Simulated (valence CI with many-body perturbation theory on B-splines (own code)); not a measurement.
# Ra LXXIV: calculated level list

Calculated by valence CI with perturbative core correlation (CI+MBPT): five valence electrons over a frozen Dirac-Fock core [Ne], a basis of 11 s, 11 p, 10 d, 8 f, 5 g, 2 h functions for each j, with the one-electron correlation potential Σ1, the two-electron term Σ2, the three-electron term Σ3, Breit, model QED; selected CI, second order for the rest, scaled by the run's own slope (own B-spline code, finite nucleus).

The last digits are not significant, and no measured levels were compared; by estimate large intervals hold to a few tenths of a per cent, small ones and those within an open d or f shell to about a per cent. Among the levels kept, up to 3300 cm⁻¹ of a level comes from second order outside the variational space, and about a tenth of that is noise between levels of different J, which matters for small intervals.

Levels 46 to 90 of 172, with energies above the lowest level, (3s^2 3p1/2^2 3p3/2) J=3/2. "Leading %" is the weight of the configuration and term that name the level; weights of strongly mixed levels are sums over their largest components and can fall short. In the jj column 3d3/2^4 stands for four electrons in 3d with j = 3/2.

```csv
No.,Configuration,Term,J,E (Ry),Leading %,Second component,Leading jj,g
46,3s²3p3d²,⁴P°,1/2,117.57,47,27 % 3s²3p3d² ⁴D°,3s^2 3p1/2 3d3/2 3d5/2 (96 %),1.753
47,3s²3p3d²,²H°,9/2,117.60,54,31 % 3s²3p3d² ²G°,3s^2 3p1/2 3d3/2 3d5/2 (99 %),1.000
48,3s3p²3d²,⁴F,3/2,119.38,43,24 % 3s3p²3d² ⁶G,3s 3p1/2^2 3d3/2^2 (99 %),0.484
49,3s3p²3d²,⁴F,5/2,120.33,23,10 % 3s3p²3d² ²F,3s 3p1/2^2 3d3/2^2 (99 %),1.036
50,3s²3p3d²,⁴D°,5/2,120.93,22,15 % 3s²3p3d² ⁴F°,3s^2 3p1/2 3d3/2 3d5/2 (76 %),1.140
51,3s²3p3d²,²F°,7/2,121.19,42,24 % 3s²3p3d² ²G°,3s^2 3p1/2 3d3/2 3d5/2 (85 %),1.107
52,3s²3p3d²,²P°,3/2,121.79,22,18 % 3s²3p3d² ⁴D°,3s^2 3p1/2 3d3/2 3d5/2 (79 %),1.308
53,3s²3p³,²P°,3/2,121.86,49,27 % 3s²3p³ ²D°,3s^2 3p3/2^3 (96 %),1.305
54,3s3p²3d²,⁴P,1/2,122.30,43,19 % 3s3p²3d² ⁶D,3s 3p1/2^2 3d3/2^2 (98 %),2.165
55,3s²3p3d²,⁴D°,7/2,131.43,38,28 % 3s²3p3d² ²F°,3s^2 3p1/2 3d5/2^2 (97 %),1.229
56,3s²3p3d²,²G°,9/2,131.69,34,26 % 3s²3p3d² ⁴G°,3s^2 3p1/2 3d5/2^2 (99 %),1.115
57,3s²3p3d²,²P°,3/2,132.40,29,23 % 3s²3p3d² ²D°,3s^2 3p1/2 3d5/2^2 (98 %),1.306
58,3s²3p3d²,²F°,5/2,132.55,38,27 % 3s²3p3d² ²D°,3s^2 3p1/2 3d5/2^2 (99 %),1.082
59,3s3p²3d²,⁴F,7/2,133.67,29,14 % 3s3p²3d² ⁶G,3s 3p1/2^2 3d3/2 3d5/2 (99 %),1.204
60,3s3p²3d²,⁴F,5/2,134.01,23,15 % 3s3p²3d² ⁶G,3s 3p1/2^2 3d3/2 3d5/2 (99 %),1.152
61,3s3p²3d²,⁴P,3/2,134.68,29,24 % 3s3p²3d² ⁶D,3s 3p1/2^2 3d3/2 3d5/2 (99 %),1.553
62,3s²3p3d²,²P°,1/2,134.92,70,20 % 3s²3p3d² ⁴D°,3s^2 3p1/2 3d5/2^2 (98 %),0.639
63,3s3p²3d²,²G,9/2,135.31,29,14 % 3s3p²3d² ⁴F,3s 3p1/2^2 3d3/2 3d5/2 (99 %),1.161
64,3s3p²3d²,²F,5/2,135.51,25,12 % 3s3p²3d² ⁴G,3s 3p1/2^2 3d3/2 3d5/2 (99 %),1.107
65,3s3p²3d²,²G,7/2,136.08,34,23 % 3s3p²3d² ⁴H,3s 3p1/2^2 3d3/2 3d5/2 (99 %),0.927
66,3s3p²3d²,²P,3/2,136.24,22,8 % 3s3p²3d² ⁴F,3s 3p1/2^2 3d3/2 3d5/2 (98 %),1.091
67,3s3p²3d²,²P,1/2,136.79,34,21 % 3s3p²3d² ⁴D,3s 3p1/2^2 3d3/2 3d5/2 (98 %),1.252
68,3s3p⁴,⁴P,3/2,137.00,69,16 % 3s3p⁴ ²D,3s 3p1/2 3p3/2^3 (85 %),1.489
69,3s3p⁴,²D,5/2,138.82,60,27 % 3s3p⁴ ⁴P,3s 3p1/2 3p3/2^3 (87 %),1.291
70,3s3p⁴,²P,1/2,140.51,43,24 % 3s3p⁴ ⁴P,3s 3p1/2 3p3/2^3 (67 %),1.427
71,3s3p⁴,²P,3/2,140.74,35,24 % 3s3p⁴ ²D,3s 3p1/2 3p3/2^3 (72 %),1.148
72,3s²3p²3d,²F,7/2,143.88,42,28 % 3s²3p²3d ²G,3s^2 3p3/2^2 3d3/2 (99 %),1.088
73,3s²3p²3d,²D,5/2,144.20,26,23 % 3s²3p²3d ⁴D,3s^2 3p3/2^2 3d3/2 (88 %),1.147
74,3s²3p²3d,⁴D,3/2,144.81,21,19 % 3s²3p²3d ⁴P,3s^2 3p3/2^2 3d3/2 (73 %),1.157
75,3s²3p²3d,⁴P,1/2,145.03,37,21 % 3s3p⁴ ²P,3s^2 3p3/2^2 3d3/2 (68 %),1.673
76,3s²3p²3d,²D,3/2,146.15,59,12 % 3s²3p²3d ⁴F,3s^2 3p3/2^2 3d3/2 (85 %),0.814
77,3s3p²3d²,⁴F,9/2,148.38,33,13 % 3s3p²3d² ⁶D,3s 3p1/2^2 3d5/2^2 (98 %),1.263
78,3s3p²3d²,⁴P,5/2,149.68,22,16 % 3s3p²3d² ²D,3s 3p1/2^2 3d5/2^2 (99 %),1.343
79,3s3p²3d²,²F,7/2,150.23,26,10 % 3s3p²3d² ²G,3s 3p1/2^2 3d5/2^2 (98 %),1.082
80,3s3p²3d²,²D,3/2,150.79,26,16 % 3s3p²3d² ⁴F,3s 3p1/2^2 3d5/2^2 (98 %),1.054
81,3s3p²3d²,⁴P,1/2,152.52,42,21 % 3s3p²3d² ²S,3s 3p1/2^2 3d5/2^2 (98 %),1.980
82,3s²3p²3d,²F,7/2,154.83,50,39 % 3s²3p²3d ⁴D,3s^2 3p3/2^2 3d5/2 (99 %),1.233
83,3s²3p²3d,⁴F,9/2,154.96,64,35 % 3s²3p²3d ²G,3s^2 3p3/2^2 3d5/2 (99 %),1.236
84,3s3p³3d,⁶D°,3/2,155.38,28,20 % 3s3p³3d ⁴D°,3s 3p1/2 3p3/2^2 3d3/2 (86 %),1.262
85,3s²3p²3d,²P,1/2,155.95,61,23 % 3s²3p²3d ²S,3s^2 3p3/2^2 3d5/2 (98 %),1.102
86,3s3p³3d,⁶D°,1/2,156.16,47,20 % 3s3p³3d ⁴D°,3s 3p1/2 3p3/2^2 3d3/2 (98 %),2.146
87,3s3p³3d,⁴F°,5/2,156.40,36,26 % 3s3p³3d ⁶D°,3s 3p1/2 3p3/2^2 3d3/2 (96 %),1.203
88,3s3p³3d,⁴G°,7/2,157.47,36,20 % 3s3p³3d ⁴F°,3s 3p1/2 3p3/2^2 3d3/2 (98 %),1.166
89,3s²3p²3d,²D,5/2,157.73,73,18 % 3s²3p²3d ⁴D,3s^2 3p3/2^2 3d5/2 (99 %),1.193
90,3p⁵,²P°,3/2,158.38,49,8 % 3s3p³3d ⁶D°,3p1/2^2 3p3/2^3 (49 %),1.284
```

Where two levels of one J and parity lie close, their mixing, g and order are uncertain.

Timing: the calculation behind this took 2.3 min of wall time on one thread of Intel Xeon Platinum 8559C (Emerald Rapids). The host was shared with other jobs, which can slow a run.
